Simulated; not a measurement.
Gas-phase electronic energies from the program, PBE0-D4/def2-TZVP geometries. CCSD(T)/CBS is the MP2 limit (def2-TZVPP, def2-QZVPP) plus CCSD(T) − MP2 in def2-TZVPP, frozen cores. This one scheme is used for every species. Functionals use def2-TZVPP. B3LYP here is the variant with VWN-RPA as its local correlation; programs differ in this. Triplets are unrestricted, without spin–orbit coupling. For Ge outer-core shells are correlated without core-valence functions, which leaves a few kJ/mol of doubt a bond. Scalar relativity is left out up to krypton. One conformer a species, not always the lowest.

Reaction (formal loss of a carbene): `N[CH2][GeH]([OH])[F]` → `[CH2]` (triplet) + `[NH2][GeH]([OH])[F]`

```json
{"level": "B3LYP-D4", "ΔE (eV)": "3.64"}
{"level": "B2PLYP", "ΔE (eV)": "3.57"}
{"level": "HF/def2-TZVPP", "ΔE (eV)": "2.10"}
{"level": "HF/def2-QZVPP", "ΔE (eV)": "2.10"}
```

(1) What does CCSD(T)/CBS give? (An estimate is asked.)

Largest T1 diagnostic among the species: 0.012.

## Answers

(1) The calculation gave: +3.68 eV. The listed levels differ from it by -0.04, -0.11, -1.58, -1.58 eV.

In def2-TZVPP, CCSD(T) changes the Hartree–Fock value by +1.45 eV (the triples alone add +0.12 eV) and MP2 changes it by +1.54 eV. The D4 term adds +0.09 eV with B3LYP and +0.05 eV with PBE0; it sums over pairs of atoms, weighted by their polarisabilities, and B3LYP, whose exchange is more repulsive, gets the larger term.

CCSD(T)/CBS has its own doubt, a few kJ/mol and more with outer-core shells, so smaller differences from it don't rank the levels.

Wall times of runs on species here (3 to 11 atoms): PBE0-D4/def2-TZVPP single point (3 runs), 0.5 to 3.9 s each on 2 to 4 threads; CCSD(T)/def2-QZVPP single point, 5.5 s on 2 threads; PBE0-D4/def2-TZVP relaxation (3 runs), 2.4 to 45 s each on 2 to 4 threads; CCSD(T)/def2-TZVPP single point (3 runs), 1 s to 5.4 min each on 2 to 4 threads. They ran on AMD EPYC 7R13 or Arm Neoverse V1. The hosts were shared with other jobs. The program was a development build.
